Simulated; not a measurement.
Consider the substitution at a C–O bond: `N#COCF` + `[OH][InH][F]` → `N#C[O][InH][F]` + `OCF`.

Gas-phase electronic energies from the program, PBE0-D4/def2-TZVP geometries. CCSD(T)/CBS adds triple-zeta CCSD(T) − MP2 to the extrapolated MP2 energy (def2 sets, frozen cores). This one scheme is used for every species. DFT in def2-TZVPP. B3LYP here is the variant with VWN-RPA as its local correlation; programs differ in this. def2 core potentials past Kr. For In outer-core shells are correlated without core-valence functions, which leaves a few kJ/mol of doubt a bond. Each species was taken in one conformer, which may not be the lowest.

Q: Is it downhill or uphill in electronic energy at CCSD(T)/CBS, and by how much? (An estimate is asked.)

A: The calculation gave: Downhill: ΔE = -45.5 kJ/mol.

Q: What do these levels give: r2SCAN-D4, B3LYP-D4, ωB97X-V, PBE, r2SCAN, B3LYP, HF/def2-TZVPP, MP2/def2-TZVPP, CCSD/def2-TZVPP, MP2/def2-QZVPP, SCS-MP2/def2-QZVPP, HF/CBS(def2)? (Estimate.)

A: The calculation gave: r2SCAN-D4 -51.2, B3LYP-D4 -50.7, ωB97X-V -48.9, PBE -48.3, r2SCAN -51.1, B3LYP -50.3, HF/def2-TZVPP -60.4, MP2/def2-TZVPP -45.2, CCSD/def2-TZVPP -48.0, MP2/def2-QZVPP -44.9, SCS-MP2/def2-QZVPP -45.3, HF/CBS(def2) -60.7 kJ/mol.

Largest T1 diagnostic among the species: 0.017.

In def2-TZVPP, CCSD(T) changes the Hartree–Fock value by +14.2 kJ/mol (the triples alone add +1.7 kJ/mol) and MP2 changes it by +15.2 kJ/mol. From PBE to PBE0 (25 % exact exchange), in def2-TZVPP and without D4, ΔE moves by −3.4 kJ/mol.

Wall-clock times of runs on species here (5 to 7 atoms): PBE0-D4/def2-TZVPP single point (4 runs), 0.9 to 3.5 s each; wB97X-V/def2-TZVPP single point (4 runs), 2.6 to 11 s each; MP2/def2-QZVPP single point (2 runs), 4.3 to 18 s each; PBE0-D4/def2-TZVP vibrational analysis (2 runs), 24 s to 2.2 min each. They ran on 2 threads of AMD EPYC 7R13 or Arm Neoverse V1 (where recorded). Some hosts were shared, and the program was a development build.
